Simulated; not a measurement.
Results at the PBE0-D4/def2-TZVP geometry: zero-point energy (PBE0-D4/def2-TZVP) 323.7 kJ/mol; vertical ionisation energy (CCSD(T)/def2-TZVPP) 9.93 eV; HOMO–LUMO gap (B3LYP/def2-TZVPP) 5.26 eV.

Each molecule was computed in one conformer, which needn't be the lowest.

(1) Which molecule gave them?
A. `CC(C)[O][InH2]`
B. `[F][In]([F])[SeH]`
C. `C[O][In]([O]C)[O]C`
D. `[NH2][InH2]`

Answers

(1) C. The others give `[NH2][InH2]`: 95.6, 9.14, 5.37; `[F][In]([F])[SeH]`: 30.4, 10.37, 4.92; `CC(C)[O][InH2]`: 287.0, 9.33, 5.30.

B3LYP here is the variant with VWN-RPA as its local correlation; programs differ in this.

Wall times of runs on species here: PBE0-D4/def2-TZVP vibrational analysis (4 runs), 35 s to 3.6 min each. They ran on 2 threads of AMD EPYC 7R13 (where recorded), plus one NVIDIA H100 GPU for 2 of the runs. Some shared hosts and GPUs; development build.
